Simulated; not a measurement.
The tungsten ion W2+, 72 electrons, occupied as [Kr] 4d10 4f14 5s2 5p5.5 5d4 5f0.5 (fractional occupations, a model configuration). All-electron calculation, scalar-relativistic Kohn-Sham, exchange-only LDA, spin-polarised, spherical densities, point nucleus; open shells are filled with parallel spins first (spin-orbit coupling, left out, can overturn this in heavy ions). Program: a radial shooting solver on a logarithmic mesh with Libxc functionals.

Normalised radial functions P(r) = r R(r), r in bohr:

| r | 6s up |
|---|---|
| 0.001796 | 0.0380 |
| 0.002926 | 0.0519 |
| 0.004767 | 0.0658 |
| 0.007765 | 0.0730 |
| 0.01265 | 0.0595 |
| 0.02061 | 0.0086 |
| 0.03357 | -0.0737 |
| 0.05469 | -0.1115 |
| 0.08909 | 0.0093 |
| 0.144 | 0.1623 |
| 0.2346 | -0.0295 |
| 0.3821 | -0.2246 |
| 0.6225 | 0.2039 |
| 1.014 | 0.2867 |
| 1.652 | -0.4248 |
| 2.691 | -0.6974 |
| 4.384 | -0.2643 |
| 7.141 | -0.0220 |
| 11.63 | -0.0002 |
| 18.95 | 0.0000 |

6s up (empty): eigenvalue -21.993 eV, 5 radial nodes at r = 0.0218, 0.0870, 0.225, 0.517, 1.27 bohr, <r> = 2.68 bohr, 90 % of the charge inside 3.84 bohr.

Timing: the run behind this took 0.32 s of wall time on one thread (processor not recorded).
